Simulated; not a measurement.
Charge is removed step by step from the 6s1/2 level of the lead ion Pb+, starting from [Hg] 6p1. All-electron calculation, Dirac Kohn-Sham, PBE, spin-unpolarised, spherical densities, point nucleus; open shells fill j = l - 1/2 first. Program: a radial shooting solver on a logarithmic mesh with Libxc functionals. At the starting occupation the eigenvalue is -18.842 eV. Estimate the energy to remove one whole electron from this level, the eigenvalue at the end, and how far E(n) bends from a straight line.

Answer. Delta-SCF 23.470 eV; final eigenvalue -28.213 eV; the deviation from the straight line is -1.172 eV at 0.5 electron removed, the largest on the grid computed. Slater's transition state (half an electron removed) gives 23.442 eV. Integrating minus the eigenvalue over the occupation (Janak's theorem) gives 23.470 eV. The mean slope of the eigenvalue, de/dn, is 9.37 eV per electron.

Cost: 9 timed runs behind this took 0.15 to 0.16 s of wall time each (median 0.15 s), on one thread (processor not recorded).
